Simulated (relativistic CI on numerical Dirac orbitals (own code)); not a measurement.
# Sensitivity of the levels of Fr11+ to α and to the nuclear radius

Calculated at this level of theory: Dirac-Coulomb-Breit CI, separate exchange-only KLI orbitals for each configuration, derivatives by finite differences, unscaled Slater integrals, QED left out (own radial code, finite nucleus).

Configurations in the expansion (outside the closed core [Kr] 4d10 4f14): 5s²5p⁶5d⁸, 5s²5p⁶5d⁷6s, 5s²5p⁶5d⁷5f, 5s²5p⁵5d⁹, 5s²5p⁶5d⁶6s², 5s²5p⁶5d⁷6p, 5s²5p⁴5d¹⁰, 5s5p⁶5d⁹. Levels of other configurations are missing.

With x = (α/α₀)² − 1 an excitation energy changes as ω = ω₀ + qx; K = 2q/ω₀ is the relative enhancement. Terms are leading LS components, so labels can repeat. The field-shift factor is F = δν/δ⟨r²⟩ for the transition from the lowest level.

Lowest level 5s²5p⁶5d⁸ ³F4.

```tsv
Level	ω₀ (cm⁻¹)	q (cm⁻¹)	K	F (GHz/fm²)
5s²5p⁶5d⁸ ¹D2	12120	-1080	-0.178	0.994
5s²5p⁶5d⁸ ³P0	36534	3721	0.204	2.43
5s²5p⁶5d⁸ ³F3	40084	41270	2.06	4.53
5s²5p⁶5d⁸ ³P2	52659	42150	1.6	5.78
5s²5p⁶5d⁸ ³P1	59364	41060	1.38	6.65
5s²5p⁶5d⁸ ¹G4	64759	39450	1.22	5.56
5s²5p⁶5d⁸ ³F2	90921	82510	1.81	9.42
5s²5p⁶5d⁸ ¹S0	128289	79870	1.25	10.3
5s²5p⁶5d⁷6s ⁵F5	394479	-200200	-1.02	487
5s²5p⁶5d⁷6s ³F4	407775	-193800	-0.95	472
5s²5p⁶5d⁷6s ³P2	418274	-199400	-0.953	482
5s²5p⁶5d⁷6s ³D1	422578	-195800	-0.927	477
5s²5p⁶5d⁷6s ³D3	422944	-192800	-0.912	486
```

At this charge energies of transitions that change n are usually good to better than 1 %, and those within a shell (Δn = 0) to a few per cent. Terms inside the open d or f shell come out 10 to 20 % too wide with unscaled integrals. Levels and lines within the n = 5 or 6 shells can be off by up to 10 % or somewhat more, and those that change n by about 2 %, since core polarisation is missing.
